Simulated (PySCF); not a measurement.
## [Tl(NC)2]−: one run

[Tl(NC)2]− (singlet). PySCF 2.14.0, RKS B3LYP, Tl def2-SVP with ECP60, N def2-SVP, C def2-SVP; non-relativistic Hamiltonian with scalar-relativistic core potentials where named; density fitting; no spin-orbit coupling. Purpose: singlet excitations, Tamm-Dancoff B3LYP.

```python
mol = gto.M(atom='''
Tl     1.35616    -0.09436    -0.00000
N     -0.23101     0.01607     1.83943
C     -0.62834     0.04372     2.94979
N     -0.23101     0.01607    -1.83943
C     -0.62834     0.04372    -2.94979''',
    basis={'Tl': 'def2-SVP', 'N': 'def2-SVP', 'C': 'def2-SVP'},
    ecp={'Tl': 'def2-SVP'},
    charge=-1, spin=0)
mf = dft.RKS(mol, xc='B3LYP')
mf.grids.atom_grid = (50, 194)
mf = mf.density_fit()  # fitting sets: Tl def2-universal-JKFIT, N def2-universal-JKFIT, C def2-universal-JKFIT
mf.conv_tol = 1e-08; mf.max_cycle = 55
mf.kernel(dm0)  # dm0: converged density of the relaxed state
td = mf.TDA(); td.nstates = 8; td.kernel()
```

Run from Python with OMP_NUM_THREADS=2; the lines above give its settings. Where DIIS fails, smearing, a level shift and second-order steps follow.
It took 15 s on 2 threads of Arm Neoverse V1 (shared host), from an already converged density.

Task: Where do the frontier levels lie, over both spins?

Result: HOMO -2.65 eV, LUMO 1.90 eV. 

Task: What are the Mulliken charges and spins?

Result: 
```
atom  charge (e)  spin (e)
 Tl1       0.295     0.000
  N2      -0.246     0.000
  C3      -0.401     0.000
  N4      -0.246     0.000
  C5      -0.401     0.000
```

Task: Which singlet excitations follow (Tamm-Dancoff, 8 states)?

Result: 
```tsv
state	eV	oscillator strength
1	3.86	0.0357
2	4.07	0.0000
3	4.88	0.0124
4	5.11	0.0000
5	5.18	0.0119
6	5.31	0.0034
7	5.78	0.0852
8	5.82	0.0609
```
For an anion in a basis without diffuse functions, states above the detachment energy aren't bound: they are resonances at best, or continuum confined by the basis.
Functionals without range separation put charge-transfer states too low; the basis has no diffuse functions.

The geometry was relaxed with B3LYP (Tl def2-SVP with ECP60, N def2-SVP, C def2-SVP).
